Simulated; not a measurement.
The numbers below are computed, except where a source is named.
Species: Pm3+. Configuration: [Xe] 4f4 (the NIST ground configuration). Level of theory: scalar-relativistic Kohn-Sham, PBE, spin-polarised, spherical densities, finite nucleus; open shells are filled with parallel spins first (spin-orbit coupling, left out, can overturn this in heavy ions); Fermi nuclear charge, rms radius 4.962 fm (a radial shooting solver on a logarithmic mesh with Libxc functionals).

Local quantities along the radius. ELF = 1/(1 + alpha^2) is the electron localisation function; alpha = (tau - tau_W)/tau_unif compares the Pauli kinetic energy density with that of the uniform gas (summed over spins); r v_xc is r times the local exchange-correlation potential of spin up (hartree bohr); s = |grad rho|/(2 (3 pi^2)^(1/3) rho^(4/3)) is the reduced gradient. tau is taken from the large components.

r (bohr)     ELF    alpha   r v_xc       s
0.0009452  0.999  0.02388  -0.1114  0.8515
0.001251   0.999  0.02427  -0.1236  0.7426
0.001655   0.999  0.02532  -0.1414  0.6622
0.002189   0.999  0.02729  -0.1656  0.6051
0.002874   0.999  0.03048  -0.1956  0.5681
0.003802   0.999  0.03583  -0.2337  0.5466
0.005031   0.998  0.04475  -0.2790  0.5409
0.006604   0.996  0.05968  -0.3290  0.5502
0.008737   0.992  0.08807  -0.3841  0.5763
0.01156    0.979   0.1457  -0.4382  0.6200
0.0153     0.930   0.2740  -0.4845  0.6776
0.02008    0.763   0.5575  -0.5163  0.7224
0.02657    0.452    1.100  -0.5364  0.6764
0.03515    0.326    1.439  -0.5663  0.4652
0.04651    0.488    1.024  -0.6792  0.2907
0.06104    0.709   0.6412  -0.8184  0.3153
0.08077    0.717   0.6278  -0.8974  0.4387
0.1069     0.453    1.098  -0.8930  0.4912
0.1414     0.359    1.336  -0.9336  0.2825
0.1856     0.644   0.7436   -1.143  0.2410
0.2456     0.739   0.5940   -1.217  0.4561
0.3249     0.345    1.377   -1.057  0.6399
0.4265     0.307    1.501   -1.097  0.2118
0.5643     0.726   0.6146   -1.356  0.2809
0.7467     0.625   0.7752   -1.321  0.5628
0.9879     0.309    1.496   -1.134  0.6371
1.297      0.485    1.031   -1.133  0.4976
1.716      0.720   0.6243   -1.080  0.7821
2.27       0.555   0.8954  -0.7891   1.560
3.004      0.127    2.621  -0.5591   3.645
3.943      0.005    14.74  -0.3433   10.83
5.217      0.000    213.9  -0.1142   47.01

On this mesh the ELF has minima near r = 0.035, 0.12, 0.37, 0.99 bohr, which separate the shells, and maxima near 0.070 (0.75), 0.21 (0.74), 0.65 (0.73), 1.7 (0.72).

Run time: the calculation behind this needed 0.26 s of wall time on one thread (processor not recorded).
